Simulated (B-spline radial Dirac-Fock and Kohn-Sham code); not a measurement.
# Scattering functions of Md⁵²⁺

System: Md⁵²⁺, configuration [Kr] 4d10 4f3.

Level of theory: relativistic Hartree-Fock (Dirac-Fock) wave functions, averaged over the configuration; an atomic code on a B-spline grid. f₀ is the Fourier transform of the spherical electron density, S the Waller-Hartree incoherent function, and s = sin θ/λ.

```tsv
s (Å⁻¹)	f₀	S
0	49.000	0.000
0.05	48.960	0.031
0.1	48.839	0.125
0.15	48.639	0.281
0.2	48.361	0.495
0.25	48.008	0.767
0.3	47.581	1.094
0.35	47.084	1.471
0.4	46.520	1.895
0.45	45.893	2.362
0.5	45.209	2.867
0.6	43.683	3.973
0.7	41.984	5.176
0.8	40.153	6.441
0.9	38.233	7.738
1	36.267	9.040
1.1	34.294	10.328
1.2	32.350	11.588
1.4	28.661	13.995
1.6	25.378	16.237
1.8	22.588	18.327
2	20.302	20.281
2.5	16.410	24.622
3	14.068	28.169
3.5	12.259	30.970
4	10.590	33.193
5	7.756	36.549
6	5.986	39.037
```

f₀ starts at the number of electrons, 49, and has fallen to half at s ≈ 1.66 Å⁻¹. The sum of ⟨r²⟩ over the electrons is 2.188 bohr².

Values without a named source are computed, but for edge energies of neutral atoms, which are taken from tables.
